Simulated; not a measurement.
The same molecule with X = C, Si, Ge, Sn. PBE0-D4/def2-TZVP geometries, multiplicity 1. Each molecule was computed in one conformer, which needn't be the lowest.

Elements past krypton have def2 core potentials. Scalar relativity is left out up to krypton.

```csv
X,molecule,mean X–F bond length / Å,mean X–O bond length / Å,HOMO–LUMO gap (ωB97M-V/def2-TZVPP) / eV,HOMO–LUMO gap (B3LYP/def2-TZVPP) / eV,HOMO–LUMO gap (PBE0/def2-TZVPP) / eV
C,`OC(F)(F)F`,1.333,1.341,15.21,10.54,11.27
Si,`O[Si](F)(F)F`,1.570,1.604,14.92,10.17,10.88
Ge,`[OH][Ge]([F])([F])[F]`,1.700,1.728,13.94,8.72,9.45
```

Q: Give the row for X = Sn, `[OH][Sn]([F])([F])[F]`. (An estimate is asked.)

A: Computed: 
```json
{"X": "Sn", "molecule": "`[OH][Sn]([F])([F])[F]`", "mean X–F bond length / Å": "1.885", "mean X–O bond length / Å": "1.918", "HOMO–LUMO gap (ωB97M-V/def2-TZVPP) / eV": "12.09", "HOMO–LUMO gap (B3LYP/def2-TZVPP) / eV": "6.78", "HOMO–LUMO gap (PBE0/def2-TZVPP) / eV": "7.46"}
```

From C to Sn the mean X–F bond length rises at each step, by 0.552 Å in all; the mean X–O bond length rises at each step, by 0.577 Å in all; the HOMO–LUMO gap (ωB97M-V/def2-TZVPP) falls at each step, by 3.12 eV in all; the HOMO–LUMO gap (B3LYP/def2-TZVPP) falls at each step, by 3.76 eV in all; the HOMO–LUMO gap (PBE0/def2-TZVPP) falls at each step, by 3.81 eV in all. Bonds lengthen as the atom grows down the group.

B3LYP here is the variant with VWN-RPA as its local correlation; programs differ in this.

Positive LUMOs are unbound, so they and the gaps depend on the basis.

Wall times of runs on species here (6 atoms): PBE0-D4/def2-TZVPP single point (4 runs), 1.4 to 1.8 s each; B97M-V/def2-TZVPP single point (4 runs), 3.9 to 32 s each; wB97M-V/def2-TZVPP single point (4 runs), 4.2 to 7 s each; PBE0-D4/def2-TZVP relaxation (4 runs), 16 to 41 s each; PBE0-D4/def2-TZVP vibrational analysis (4 runs), 46 to 60 s each. They ran on 2 to 4 threads of Arm Neoverse V1 (where recorded). Some hosts were shared, so the times are rough. The program was a development build.
